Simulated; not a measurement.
Someone proposes this structure and relaxes it. [BH4O3]+ (intended: SMILES OB(O)[OH2+]), flat 2D drawing taken as the geometry; pre-relaxed with B3LYP (VWN5)/def2-TZVP. The geometry shown is the pre-relaxed one.

```xyz
8

O      1.1732     1.1125     0.0000
B      0.0002     0.5144     0.0000
O     -1.1721     1.1136     0.0000
O     -0.0005    -1.0221     0.0000
H      2.0432     0.7039     0.0000
H     -2.0425     0.7059     0.0000
H     -0.8087    -1.5637     0.0000
H      0.8072    -1.5645     0.0000
```
Charge +1, spin multiplicity 1.

Problem. What does the optimisation end at, by frozen-core MP2/def2-TZVP, restricted?

Solution. After 5 energy evaluations the energy has fallen by 0.09 kcal/mol and the intended bonds are there. The end point (C2v): saddle of order 2, 163i, 128i cm⁻¹. The lowest imaginary mode moves mainly H6, H5, H8, H7. The symmetry of the start probably held the run here.
Displaced along the imaginary mode, the structure relaxes by a further 0.09 kcal/mol and now the bonds are those of the previous point (now against before: another conformation, H–O–B–O torsions 13/17/163° against 0/180°). The end point (C2): first-order saddle, 82i cm⁻¹. The lowest imaginary mode moves mainly H7, H8.
A push along the imaginary mode changes the energy by only 0.00 kcal/mol: the bonds are those of the previous point (now against before: nearly the same geometry). The end point (C1, close to C2): minimum.

Final geometry:
```xyz
8

O      1.1881     1.1120    -0.0507
B      0.0136     0.5103     0.0043
O     -1.1651     1.1066    -0.0259
O      0.0106    -1.0150     0.1078
H      2.0307     0.7068     0.1819
H     -1.9981     0.6675    -0.2305
H     -0.7595    -1.5252     0.4157
H      0.8116    -1.5631     0.0318
```

Another start of this set ends 13.3 kcal/mol lower at this level (same bonds; that end against this one: sorted bond angles differing by up to 15°; H–O–B–O torsions 1/7/173° against 7/16/18/19/161/162°; Cs). That is another conformer: both hydroxyl hydrogens point away from the OH2 group there and towards it here, so this run ends in a higher local minimum. Bonds are judged by distance (1.2 times the sum of covalent radii, 1.32 for bridging hydrogen, 1.5 where pieces are held stiffly; atoms across a flat four-ring of two O, N, S or halogen bridges, and doubly bridged s-block atoms, are not joined).

The first relaxation and Hessian took about 4 core-minutes (a rough figure).
